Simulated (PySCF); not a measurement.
Functional benchmark on one molecule

Molecule: 3-fluorotoluene (SMILES Cc1cccc(F)c1).

Mapped SMILES: `[CH3:1][c:2]1[cH:3][cH:4][cH:5][c:6]([F:7])[cH:8]1`. Each H is labelled by its parent atom.

Geometry PBE0-D3(BJ)/def2-SVP throughout; GIAO in PySCF 2.14.0 with density-fitted response routines, gas phase, one conformer, non-relativistic; equivalent atoms averaged; basis pcSseg-1.

Reference values (measured; G. Saielli, R. Bini, A. Bagno, Computational 19F NMR. 2. Organic compounds, RSC Adv. 2014, ESI (exp. from Berger-Braun-Kalinowski 1994 and Everett 1995)): δ(F7) = -114.8 ppm vs CFCl3. Computed shifts are taken against CFCl3, calculated as an isolated molecule at each level.

Question: How do the functionals LDA, BLYP, BP86, OPBE, KT2, PBE0, mPW1PW91, wB97X-D perform against the reference? Times are CPU seconds on shared hosts with different chips, so compare them loosely; the GGAs took longer than the global hybrids here, which isn't the general rule, and the cause wasn't traced.

Answer: 
```csv
functional,kind,F7,abs. error F,core-s
LDA,LDA,-125.2,10.4,24
BLYP,GGA,-120.8,6.0,31
BP86,GGA,-122.7,7.9,23
OPBE,GGA,-112.5,2.3,32
KT2,GGA,-133.9,19.1,25
PBE0,global hybrid,-111.7,3.1,19
mPW1PW91,global hybrid,-112.0,2.8,23
wB97X-D,range-separated hybrid,-110.0,4.8,23
```

For 19F the closest is OPBE (2.3 ppm) and the furthest KT2 (19.1 ppm). One molecule is a small sample, and vibrational and solvent effects are absent from the calculation.
